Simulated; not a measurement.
The numbers below are computed, except where a source is named.
Cf LXXII, configuration [Ar] 3d9. Level of theory: non-relativistic Kohn-Sham, TPSS, spin-polarised, spherical densities, point nucleus; open shells are filled with parallel spins first (spin-orbit coupling, left out, can overturn this in heavy ions); meta-GGA in the generalised Kohn-Sham scheme; relativity is left out, which matters for an element this heavy (a radial shooting solver on a logarithmic mesh with Libxc functionals).

Radial electron density D(r) = 4 pi r^2 rho(r):

```
   r/bohr * D(r) (the largest magnitude, 171, reaches the edge; | marks zero)
0.0007295 |*
0.0009274 | *
 0.001179 |  *
 0.001487 |    *
  0.00189 |      *
 0.002403 |         *
  0.00303 |             *
 0.003852 |                  *
 0.004897 |                        *
 0.006176 |                              *
 0.007851 |                                    *
 0.009981 |                                       *
  0.01259 |                                       *
    0.016 |                                      *
  0.02034 |                                    *
  0.02565 |                                       *
  0.03261 |                                               *
  0.04146 |                                                      *
  0.05228 |                                                      *
  0.06646 |                                               *
  0.08382 |                                          *
   0.1066 |                                            *
   0.1355 |                                           *
   0.1708 |                             *
   0.2172 |          *
   0.2761 | *
   0.3482 *
   0.4426 *
   0.5626 *
```

D(r) has 3 maxima, at r = 0.0115, 0.0467, 0.118 bohr, and minima at 0.0200, 0.0852 bohr, inside which lie 1.94, 11.72 electrons.

Timing: the calculation behind this took 0.09 s of wall time on one thread (processor not recorded).
